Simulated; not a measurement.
Reaction (ligand exchange at a B–S bond): `BSC(=C)[SiH3]` + `C=CNC` → `BN(C)C=C` + `C=C([SiH3])S`

Isolated molecules relaxed with PBE0-D4/def2-TZVP; ΔE leaves out vibrations. CBS: MP2 limit from def2 TZ/QZ plus the TZ coupled-cluster correction, frozen cores. DFT in def2-TZVPP. B3LYP here is the variant with VWN-RPA as its local correlation; programs differ in this. Each species was taken in one conformer, which may not be the lowest.

`BSC(=C)[SiH3]`:

```xyz
12

B    -0.819   -2.088   -0.665
S     0.602   -1.196   -1.175
C     0.637    0.325   -0.275
C     1.651    1.154   -0.526
Si   -0.673    0.787    0.983
H    -0.970   -3.144   -1.195
H    -1.577   -1.668    0.152
H     1.735    2.104   -0.010
H     2.428    0.918   -1.249
H    -0.718   -0.191    2.098
H    -2.015    0.875    0.356
H    -0.281    2.122    1.508
```

`C=CNC`:

Cartesian coordinates in Å:
```
C -1.913 -0.130 0.552
C -0.777 0.292 -0.008
N 0.502 0.050 0.435
C 1.583 0.015 -0.518
H -1.921 -0.778 1.422
H -2.866 0.192 0.157
H -0.812 0.935 -0.884
H 0.563 -0.647 1.161
H 1.559 -0.861 -1.183
H 1.544 0.911 -1.141
H 2.539 0.022 0.008
```

`BN(C)C=C`:

```xyz
13

B    -0.659    1.725    0.431
N    -0.095    0.481    0.131
C     1.328    0.233    0.230
C    -0.886   -0.591   -0.283
C    -0.460   -1.813   -0.593
H    -1.843    1.856    0.326
H     0.056    2.615    0.781
H     1.738   -0.068   -0.739
H     1.533   -0.568    0.947
H     1.825    1.142    0.560
H    -1.940   -0.342   -0.337
H     0.580   -2.107   -0.553
H    -1.177   -2.562   -0.901
```

`C=C([SiH3])S`:

Cartesian coordinates in Å:
```
C -0.662 -0.199 -1.251
C -0.270 0.288 -0.072
Si 1.056 -0.592 0.918
S -0.907 1.741 0.672
H -0.220 -1.106 -1.647
H -1.427 0.278 -1.858
H 0.526 -0.995 2.246
H 2.220 0.306 1.132
H 1.472 -1.791 0.149
H -1.788 2.071 -0.289
```

(1) Is it downhill or uphill in electronic energy at CCSD(T)/CBS, and by how much? (Estimate.)

(2) What do these levels give: PBE0-D4, B3LYP-D4, PBE, HF/def2-TZVPP, SCS-MP2/def2-TZVPP, CCSD/def2-TZVPP, CCSD(T)/def2-TZVPP, HF/def2-QZVPP, MP2/def2-QZVPP, SCS-MP2/def2-QZVPP, HF/CBS(def2), MP2/CBS(def2)? (An estimate is asked.)

Largest T1 diagnostic among the species: 0.014.

## Answers

(1) The program gave: Downhill: ΔE = -0.56 eV.

(2) Computed: PBE0-D4 -0.47, B3LYP-D4 -0.53, PBE -0.45, HF/def2-TZVPP -0.56, SCS-MP2/def2-TZVPP -0.59, CCSD/def2-TZVPP -0.59, CCSD(T)/def2-TZVPP -0.58, HF/def2-QZVPP -0.57, MP2/def2-QZVPP -0.57, SCS-MP2/def2-QZVPP -0.58, HF/CBS(def2) -0.57, MP2/CBS(def2) -0.56 eV.

Wall times of runs on species here (10 to 13 atoms): PBE0-D4/def2-TZVPP single point (4 runs), 2.2 to 4.2 s each; B3LYP-D4/def2-TZVPP single point (4 runs), 4.1 to 7 s each; PBE0-D4/def2-TZVP relaxation (4 runs), 15 to 37 s each; MP2/def2-QZVPP single point (4 runs), 23 to 37 s each; CCSD(T)/def2-TZVPP single point (4 runs), 1.7 to 3.3 min each; PBE0-D4/def2-TZVP vibrational analysis (3 runs), 2.2 to 2.9 min each. They ran on 2 to 4 threads of various Arm Neoverse and Intel Xeon processors (where recorded). Some hosts were shared, and the program was a development build.
